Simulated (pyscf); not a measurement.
**H₃C–Sn(CH₃)(CH₃)–NH₂, singlet**

Gas-phase minimum from PySCF at ωB97X-D3(BJ)/def2-SVP, one conformer. 

```xyz
16

C     -0.1773    -1.5971     1.3456
Sn    -0.5692    -0.2029    -0.2301
C      0.6159     1.5735     0.0242
C     -0.2110    -1.0736    -2.1519
N     -2.5833     0.1657    -0.1544
H     -0.4518    -1.1707     2.3224
H      0.8903    -1.8633     1.3711
H     -0.7659    -2.5125     1.1856
H      0.4016     2.0474     0.9942
H      1.6878     1.3238    -0.0107
H      0.4029     2.2997    -0.7749
H     -0.5037    -0.3812    -2.9556
H      0.8552    -1.3170    -2.2747
H     -0.7987    -1.9977    -2.2549
H     -2.9239     0.7944    -0.8799
H     -2.9100     0.5319     0.7381
```
Charge 0, spin multiplicity 1.

Bonds (Å): C1–Sn2 2.140, C1–H6 1.101, C1–H7 1.101, C1–H8 1.100, Sn2–C3 2.150, Sn2–C4 2.140, Sn2–N5 2.049, C3–H9 1.101, C3–H10 1.101, C3–H11 1.101, C4–H12 1.101, C4–H13 1.101, C4–H14 1.100, N5–H15 1.019 (the first ones only). Angles (°): Sn2–C1–H6 110.8, Sn2–C1–H7 110.6, Sn2–C1–H8 109.7, H6–C1–H7 108.4, H6–C1–H8 108.5, H7–C1–H8 108.7, C1–Sn2–C3 110.5, C1–Sn2–C4 111.4, C1–Sn2–N5 105.7, C3–Sn2–C4 110.5, C3–Sn2–N5 112.9, C4–Sn2–N5 105.7, Sn2–C3–H9 110.6, Sn2–C3–H10 110.2 (the first ones only).

Properties at ωB97X-D3(BJ)/def2-SVP:

```
Property                                                                                                                                                                                                                                                                                                                                                 Value
---------------------------------------------------------------------------------------------------------------------  ---------------------------------------------------------------------------------------------------------------------------------------------------------------------------------------------------------------------------------------
Harmonic wavenumbers, unscaled                                                                                         64, 69, 82, 107, 128, 133, 145, 166, 178, 516, 531, 549, 556, 613, 669, 696, 716, 782, 784, 786, 836, 1235, 1238, 1244, 1442, 1444, 1445, 1449, 1450, 1454, 1555, 3071, 3076, 3077, 3178, 3183, 3183, 3183, 3190, 3190, 3565, 3656 cm⁻¹
Zero-point energy                                                                                                                                                                                                                                                                                                                                83.8 kcal/mol
Rotational symmetry number                                                                                                                                                                                                                                                                                                                                   1
Entropy of this conformer at 298 K and 1 atm, rigid rotor and harmonic oscillator, modes under 100 cm⁻¹ raised to 100                                                                                                                                                                                                                          421.5 J/(mol K)
Dipole moment                                                                                                                                                                                                                                                                                                                                           1.18 D
```

Single-point totals, which compare only within one level:

| level | total energy (hartree) |
|---|---|
| ωB97X-D3(BJ)/def2-TZVP | -390.25663 |
| PBE/def2-TZVP | -389.81862 |
| r²SCAN/def2-TZVP | -390.04096 |
| B3LYP-D3(BJ)/def2-TZVP | -390.17620 |
| PBE0-D3(BJ)/def2-TZVP | -389.86922 |
| M06-2X/def2-TZVP | -389.91336 |
| ωB97M-D3(BJ)/def2-TZVP | -390.15127 |

Soft torsions are taken as harmonic, which can shift the entropy by several J/(mol K). Elements past Kr carry the def2 core potentials, without spin-orbit coupling.
